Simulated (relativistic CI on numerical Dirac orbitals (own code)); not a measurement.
Level scheme of Es LXXXIII

These numbers are calculated, not measured: Dirac-Coulomb-Breit CI, separate exchange-only KLI orbitals for each configuration, a model potential for QED, unscaled Slater integrals (own radial code, finite nucleus).

Configuration list (outside the closed core [Ne]): 3s2 3p5, 3s2 3p4 3d, 3s 3p6, 3s 3p5 3d, 3s 3p4 3d2, 3p6 3d, 3s2 3p3 3d 4p, 3s2 3p4 4s, 3s 3p4 3d 4s, 3s2 3p4 4p, 3p6 4s, 3s2 3p4 4d, 3s2 3p3 3d 4s, 3s2 3p2 3d2 4s, 3s 3p3 3d2 4s, 3s2 3p2 3d 4s2, 3s2 3p2 3d 4s 4p, 3s2 3p2 3d 4s 4d. Double excitations out of closed p, d and f shells are left out; levels of such configurations are missing from the list, as are those of other unlisted configurations, and high levels can miss mixing partners.

The lowest level is 3s2 3p5 2P°_3/2, with 100 % of that term; Hund's rules for 3s2 3p5 give 2P° with J = 3/2, in agreement.

| No. | Configuration | Term | J | E (eV) | % | Next component (%) | Landé g | jj configuration (%) |
| --- | --- | --- | --- | --- | --- | --- | --- | --- |
| 1 | 3s2 3p5 | 2P° | 3/2 | 0.00 | 100 |  | 1.308 | 3p3/2^3 (100) |
| 2 | 3s2 3p4 3d | 2D | 3/2 | 340.72 | 34 | 34 4D | 1.162 | 3p3/2^2 3d3/2 (100) |
| 3 | 3s2 3p4 3d | 4D | 5/2 | 350.87 | 32 | 28 2F | 1.131 | 3p3/2^2 3d3/2 (99) |
| 4 | 3s2 3p4 3d | 4P | 1/2 | 352.15 | 53 | 24 2P | 1.786 | 3p3/2^2 3d3/2 (100) |
| 5 | 3s2 3p4 3d | 2F | 7/2 | 352.72 | 38 | 30 2G | 1.082 | 3p3/2^2 3d3/2 (100) |
| 6 | 3s2 3p4 3d | 2D | 3/2 | 384.85 | 66 | 19 4F | 0.811 | 3p3/2^2 3d3/2 (100) |
| 7 | 3s2 3p4 3d | 2F | 7/2 | 645.56 | 49 | 41 4D | 1.232 | 3p3/2^2 3d5/2 (100) |
| 8 | 3s2 3p4 3d | 4F | 9/2 | 647.89 | 67 | 33 2G | 1.236 | 3p3/2^2 3d5/2 (100) |
| 9 | 3s2 3p4 3d | 2P | 1/2 | 662.35 | 63 | 21 2S | 1.067 | 3p3/2^2 3d5/2 (100) |
| 10 | 3s2 3p4 3d | 2D | 5/2 | 691.85 | 55 | 22 4P | 1.192 | 3p3/2^2 3d5/2 (100) |
| 11 | 3s2 3p4 3d | 2P | 3/2 | 702.81 | 45 | 33 2D | 1.193 | 3p3/2^2 3d5/2 (100) |
| 12 | 3s2 3p4 3d | 2D | 5/2 | 709.38 | 65 | 19 4D | 1.188 | 3p3/2^2 3d5/2 (99) |
| 13 | 3s2 3p5 | 2P° | 1/2 | 1492.94 | 100 |  | 0.628 | 3p1/2 3p3/2^4 (100) |
| 14 | 3s 3p6 | 2S | 1/2 | 1793.79 | 60 | 12 3s2 3p4 3d 4D | 1.619 | 3s (60) |
| 15 | 3s2 3p4 3d | 4D | 1/2 | 1818.88 | 69 | 12 3s 3p6 2S | 0.496 | 3p1/2 3p3/2^3 3d3/2 (86) |
| 16 | 3s2 3p4 3d | 4F | 3/2 | 1831.00 | 37 | 30 4D | 0.881 | 3p1/2 3p3/2^3 3d3/2 (99) |
| 17 | 3s2 3p4 3d | 4F | 5/2 | 1839.97 | 51 | 37 2F | 0.962 | 3p1/2 3p3/2^3 3d3/2 (100) |
| 18 | 3s2 3p4 3d | 2G | 7/2 | 1840.80 | 60 | 25 2F | 0.982 | 3p1/2 3p3/2^3 3d3/2 (100) |
| 19 | 3s2 3p4 3d | 2D | 5/2 | 1890.02 | 41 | 32 2F | 1.101 | 3p1/2 3p3/2^3 3d3/2 (99) |
| 20 | 3s2 3p4 3d | 2P | 3/2 | 1896.06 | 35 | 33 2D | 1.184 | 3p1/2 3p3/2^3 3d3/2 (99) |
| 21 | 3s2 3p4 3d | 2P | 1/2 | 1914.99 | 32 | 26 3s 3p6 2S | 1.702 | 3p1/2 3p3/2^3 3d3/2 (74) |
| 22 | 3s2 3p4 3d | 4D | 7/2 | 2126.55 | 47 | 37 4F | 1.288 | 3p1/2 3p3/2^3 3d5/2 (100) |
| 23 | 3s2 3p4 3d | 2P | 3/2 | 2140.14 | 50 | 21 4P | 1.289 | 3p1/2 3p3/2^3 3d5/2 (100) |
| 24 | 3s2 3p4 3d | 2G | 9/2 | 2144.31 | 67 | 33 4F | 1.158 | 3p1/2 3p3/2^3 3d5/2 (100) |
| 25 | 3s 3p5 3d | 4P° | 1/2 | 2144.77 | 87 | 10 4D° | 2.308 | 3s 3p3/2^3 3d3/2 (100) |
| 26 | 3s2 3p4 3d | 2F | 5/2 | 2145.89 | 46 | 17 4P | 1.106 | 3p1/2 3p3/2^3 3d5/2 (100) |
| 27 | 3s2 3p4 3d | 2D | 5/2 | 2154.99 | 51 | 33 4P | 1.262 | 3p1/2 3p3/2^3 3d5/2 (100) |
| 28 | 3s 3p5 3d | 4P° | 3/2 | 2161.14 | 46 | 40 4D° | 1.367 | 3s 3p3/2^3 3d3/2 (99) |
| 29 | 3s2 3p4 3d | 2F | 7/2 | 2166.33 | 73 | 16 4F | 1.130 | 3p1/2 3p3/2^3 3d5/2 (100) |
| 30 | 3s 3p5 3d | 4D° | 5/2 | 2169.49 | 40 | 28 4F° | 1.191 | 3s 3p3/2^3 3d3/2 (100) |
| 31 | 3s 3p5 3d | 2F° | 7/2 | 2169.56 | 49 | 44 4F° | 1.179 | 3s 3p3/2^3 3d3/2 (100) |
| 32 | 3s2 3p4 3d | 2D | 3/2 | 2203.86 | 62 | 20 2P | 0.898 | 3p1/2 3p3/2^3 3d5/2 (99) |
| 33 | 3s2 3p4 3d | 2P | 1/2 | 2212.61 | 59 | 35 2S | 1.172 | 3p1/2 3p3/2^3 3d5/2 (97) |
| 34 | 3s 3p5 3d | 2P° | 1/2 | 2217.91 | 70 | 29 4D° | 0.456 | 3s 3p3/2^3 3d3/2 (100) |
| 35 | 3s 3p5 3d | 2F° | 5/2 | 2219.39 | 63 | 17 2D° | 0.959 | 3s 3p3/2^3 3d3/2 (100) |
| 36 | 3s 3p5 3d | 2D° | 3/2 | 2224.72 | 56 | 16 4F° | 0.885 | 3s 3p3/2^3 3d3/2 (99) |
| 37 | 3s 3p5 3d | 4F° | 9/2 | 2451.44 | 100 |  | 1.308 | 3s 3p3/2^3 3d5/2 (100) |
| 38 | 3s 3p5 3d | 2D° | 5/2 | 2474.70 | 46 | 38 4P° | 1.322 | 3s 3p3/2^3 3d5/2 (100) |
| 39 | 3s 3p4 3d2 | 6D | 1/2 | 2477.79 | 43 | 33 4P | 2.445 | 3s 3p3/2^2 3d3/2^2 (99) |
| 40 | 3s 3p5 3d | 4D° | 7/2 | 2480.44 | 60 | 32 2F° | 1.297 | 3s 3p3/2^3 3d5/2 (100) |
| 41 | 3s 3p4 3d2 | 6D | 3/2 | 2488.69 | 30 | 20 4D | 1.370 | 3s 3p3/2^2 3d3/2^2 (99) |
| 42 | 3s 3p4 3d2 | 4F | 5/2 | 2493.42 | 20 | 19 6F | 1.205 | 3s 3p3/2^2 3d3/2^2 (99) |
| 43 | 3s 3p4 3d2 | 4F | 7/2 | 2494.99 | 21 | 16 4G | 1.172 | 3s 3p3/2^2 3d3/2^2 (99) |
| 44 | 3s 3p5 3d | 2D° | 3/2 | 2497.03 | 50 | 33 2P° | 1.068 | 3s 3p3/2^3 3d5/2 (99) |
| 45 | 3s 3p4 3d2 | 4F | 9/2 | 2506.39 | 23 | 22 2G | 1.160 | 3s 3p3/2^2 3d3/2^2 (99) |
| 46 | 3s 3p5 3d | 2F° | 7/2 | 2522.40 | 72 | 17 4F° | 1.166 | 3s 3p3/2^3 3d5/2 (100) |
| 47 | 3s 3p4 3d2 | 4P | 5/2 | 2531.41 | 31 | 19 2D | 1.431 | 3s 3p3/2^2 3d3/2^2 (99) |
| 48 | 3s 3p5 3d | 2D° | 5/2 | 2536.63 | 59 | 25 2F° | 1.122 | 3s 3p3/2^3 3d5/2 (100) |
| 49 | 3s 3p5 3d | 2P° | 1/2 | 2539.18 | 78 | 15 4D° | 0.704 | 3s 3p3/2^3 3d5/2 (99) |
| 50 | 3s 3p4 3d2 | 4F | 3/2 | 2544.54 | 58 | 21 2D | 0.525 | 3s 3p3/2^2 3d3/2^2 (99) |
| 51 | 3s 3p5 3d | 2P° | 3/2 | 2559.74 | 66 | 13 4P° | 1.289 | 3s 3p3/2^3 3d5/2 (99) |
| 52 | 3s 3p4 3d2 | 4D | 1/2 | 2560.28 | 46 | 30 2P | 0.485 | 3s 3p3/2^2 3d3/2^2 (99) |
| 53 | 3s 3p4 3d2 | 4F | 5/2 | 2564.65 | 25 | 23 2F | 1.075 | 3s 3p3/2^2 3d3/2^2 (99) |
| 54 | 3s 3p4 3d2 | 2G | 7/2 | 2566.05 | 31 | 20 2F | 0.952 | 3s 3p3/2^2 3d3/2^2 (99) |
| 55 | 3s 3p4 3d2 | 2F | 5/2 | 2566.95 | 28 | 20 4G | 0.946 | 3s 3p3/2^2 3d3/2^2 (99) |
| 56 | 3s 3p4 3d2 | 4F | 3/2 | 2570.09 | 29 | 24 2D | 0.856 | 3s 3p3/2^2 3d3/2^2 (98) |
| 57 | 3s 3p4 3d2 | 4P | 1/2 | 2601.39 | 40 | 22 2S | 1.910 | 3s 3p3/2^2 3d3/2^2 (99) |
| 58 | 3s 3p4 3d2 | 2D | 3/2 | 2606.10 | 24 | 24 2P | 1.166 | 3s 3p3/2^2 3d3/2^2 (99) |
| 59 | 3s 3p4 3d2 | 6F | 9/2 | 2777.90 | 30 | 19 4G | 1.289 | 3s 3p3/2^2 3d3/2 3d5/2 (99) |
| 60 | 3s 3p4 3d2 | 6G | 11/2 | 2782.10 | 39 | 26 4G | 1.249 | 3s 3p3/2^2 3d3/2 3d5/2 (99) |
| 61 | 3s 3p4 3d2 | 6F | 7/2 | 2787.75 | 22 | 20 4D | 1.328 | 3s 3p3/2^2 3d3/2 3d5/2 (99) |
| 62 | 3s 3p4 3d2 | 4P | 5/2 | 2791.62 | 24 | 19 4D | 1.520 | 3s 3p3/2^2 3d3/2 3d5/2 (99) |
| 63 | 3s 3p4 3d2 | 6D | 7/2 | 2795.36 | 31 | 23 6P | 1.456 | 3s 3p3/2^2 3d3/2 3d5/2 (100) |
| 64 | 3s 3p4 3d2 | 6D | 9/2 | 2798.58 | 31 | 26 4F | 1.278 | 3s 3p3/2^2 3d3/2 3d5/2 (99) |
| 65 | 3s 3p4 3d2 | 4H | 13/2 | 2805.77 | 58 | 24 2I | 1.197 | 3s 3p3/2^2 3d3/2 3d5/2 (99) |
| 66 | 3s 3p4 3d2 | 4G | 11/2 | 2807.07 | 46 | 23 4H | 1.180 | 3s 3p3/2^2 3d3/2 3d5/2 (99) |
| 67 | 3s 3p4 3d2 | 4F | 3/2 | 2823.52 | 39 | 33 2D | 0.818 | 3s 3p3/2^2 3d3/2 3d5/2 (99) |
| 68 | 3s 3p4 3d2 | 4D | 1/2 | 2824.54 | 65 | 17 2P | 0.212 | 3s 3p3/2^2 3d3/2 3d5/2 (99) |
| 69 | 3s 3p4 3d2 | 4F | 5/2 | 2834.47 | 21 | 20 2F | 1.201 | 3s 3p3/2^2 3d3/2 3d5/2 (98) |
| 70 | 3s 3p4 3d2 | 4D | 3/2 | 2839.89 | 33 | 19 2D | 1.100 | 3s 3p3/2^2 3d3/2 3d5/2 (99) |

Energies count from the lowest computed level; ° marks odd parity. Filled j subshells are mostly left out of the jj labels.

The mean weight of the leading LS term, summed over parents, in these 70 levels is 49 %, and that of the leading jj configuration (from the same eigenvectors) 98 %, so jj coupling describes them better and the LS labels are nominal.

At this charge energies of transitions that change n are usually good to better than 1 %, and those within a shell (Δn = 0) to a few per cent.

LS names give the leading component of a level, which can be under half, so a name can repeat, a term be missing and a line seem to break the LS rules.

The calculation behind this needed 2.1 s of wall time on one thread of Arm Neoverse N1. The host was shared, so the time is rough.
